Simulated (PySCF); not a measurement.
**CH4OSi2, SMILES `O=C[Si][SiH3]` (charge 0, multiplicity 3)**

Method: PBE0-D3(BJ)/def2-TZVP (PySCF).

```
Quantity                                               Value
-----------------------------  -----------------------------
highest occupied spin orbital                       -6.14 eV
dipole moment                                         1.70 D
total energy                                    -694.3114 Ha
cost                           very roughly 110 core-seconds
```

```xyz
8

O      1.7012     0.7957    -0.6763
C      1.9679    -0.1182     0.0760
Si     0.4705    -1.0005     0.8256
Si    -1.4714     0.0295    -0.0013
H      3.0172    -0.3965     0.2910
H     -2.6323    -0.6832     0.5937
H     -1.5350    -0.0857    -1.4813
H     -1.5182     1.4588     0.4023
```
Charge 0, spin multiplicity 3.
